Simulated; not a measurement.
`[SiH3][Se][GeH3]`. Total charge 0; spin multiplicity 1.

Cartesian coordinates in Å:
```
Si -0.341 -0.445 -1.607
Se -0.765 1.376 -0.313
Ge 0.306 0.517 1.603
H 1.121 -0.673 -1.741
H -0.934 -0.164 -2.937
H -0.959 -1.665 -1.025
H 1.784 0.236 1.291
H 0.175 1.600 2.680
H -0.387 -0.780 2.049
```

(1) List the harmonic frequencies (cm⁻¹, unscaled) at PBE0-D4/def2-TZVP. (An estimate is asked.)

(2) Is this a minimum?

(3) Give the ideal-gas thermochemistry at 298.15 K and 1 bar (rigid rotor, harmonic oscillator; point group Cs, symmetry number 1).

(4) And at 400, 500, 600, 800 and 1000 K?

(5) Rotational constants (cm⁻¹)?

## Answers

(1) The program gave: 38, 78, 93, 289, 402, 530, 545, 596, 612, 813, 866, 877, 910, 929, 952, 2153, 2158, 2178, 2220, 2227, 2246.

(2) Yes, all 21 modes are real.

(3) Zero-point energy 129.9 kJ/mol; H(298) − E = 150.8 kJ/mol; entropy 367.4 J/(mol·K), of which translation 174.0, rotation 117.0, vibration 76.4; G(298) − E = 41.2 kJ/mol. Modes under 100 cm⁻¹ are hindered rotations or soft bends, so the harmonic entropy is rough.

(4) 
```tsv
T (K)	H − E (kJ/mol)	S (J/mol/K)	G − E (kJ/mol)
400	162.1	400.1	2.1
500	174.8	428.4	-39.4
600	188.7	453.7	-83.5
800	219.3	497.5	-178.7
1000	252.7	534.8	-282.1
```

(5) 0.1546, 0.05338, 0.04086.

Wall-clock times of runs on this molecule (9 atoms): PBE0-D4/def2-TZVP relaxation, 11 s; PBE0-D4/def2-TZVP vibrational analysis, 96 s. They ran on 4 threads of Intel Xeon Platinum 8581C. The hosts were shared, and the program was a development build.
